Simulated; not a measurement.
The numbers below are computed, except where a source is named.
Np LXXXVIII, 6 electrons, occupied as [He] 2s2 2p2.

Level of theory: scalar-relativistic Kohn-Sham, r2SCAN, spin-polarised, spherical densities, finite nucleus; open shells are filled with parallel spins first (spin-orbit coupling, left out, can overturn this in heavy ions); meta-GGA in the generalised Kohn-Sham scheme; Fermi nuclear charge, rms radius 5.7436 fm (a radial shooting solver on a logarithmic mesh with Libxc functionals).

Energy parts (hartree):
| part | energy |
|---|---|
| total | -14491.9797 |
| kinetic | 18799.3295 |
| electron-nucleus | -33641.2949 |
| Hartree | 473.6430 |
| exchange-correlation | -123.6573 |

Orbitals (lengths in bohr, moments of r in powers of bohr; r(max) is where P^2 peaks):
\begin{tabular}{lrrrrr}
orbital & occ. & eigenvalue (hartree) & <r^4> & <r^2> & r(max) \\ \hline
1s up & 1 & -4791.940 & 1.827e-07 & 0.0002527 & 0.007962 \\
1s down & 1 & -4789.271 & 1.822e-07 & 0.0002523 & 0.007959 \\
2s up & 1 & -1190.424 & 0.00002203 & 0.003571 & 0.04668 \\
2s down & 1 & -1185.909 & 0.00002218 & 0.003582 & 0.04673 \\
2p up & 2 & -1052.850 & 0.00001917 & 0.003132 & 0.03964 \\
2p down & 0 & -1047.676 & 0.00001936 & 0.003147 & 0.03972 \\
\end{tabular}

The highest occupied level is 2p up at -28649 eV. Summed over all electrons, <r^2> = 0.01392 bohr^2, which gives a Langevin (diamagnetic) susceptibility term of -0.011 x 10^-6 cm^3/mol.

Cost: the run behind this took 0.06 s of wall time on one thread (processor not recorded).
